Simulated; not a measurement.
Species: Bk V. Configuration: [Rn] 5f7. Method: Dirac Kohn-Sham, LDA (Slater exchange, Perdew-Wang correlation), spin-unpolarised, spherical densities, point nucleus; open shells fill j = l - 1/2 first; computed with a radial shooting solver on a logarithmic mesh with Libxc functionals.

Spin-orbit splittings of the eigenvalues, e(l+1/2) - e(l-1/2), with zeta = 2 splitting/(2l+1) and mean radii in bohr:

| shell | occ. | splitting (eV) | zeta (eV) | <r> j=l-1/2 | <r> j=l+1/2 |
|---|---|---|---|---|---|
| 2p | 6 | 4997 | 3331 | 0.04177 | 0.05272 |
| 3p | 6 | 1167 | 778.3 | 0.1271 | 0.1467 |
| 3d | 10 | 229.2 | 91.69 | 0.1261 | 0.1318 |
| 4p | 6 | 312.8 | 208.5 | 0.2910 | 0.3290 |
| 4d | 10 | 56.33 | 22.53 | 0.3235 | 0.3346 |
| 4f | 14 | 15.33 | 4.381 | 0.3190 | 0.3243 |
| 5p | 6 | 79.36 | 52.91 | 0.6208 | 0.7011 |
| 5d | 10 | 11.86 | 4.744 | 0.7709 | 0.7983 |
| 5f | 7 | 1.681 | 0.4803 | 1.106 | 1.132 |
| 6p | 6 | 14.01 | 9.338 | 1.426 | 1.640 |

Cost: the run behind this took 0.29 s of wall time on one thread (processor not recorded).
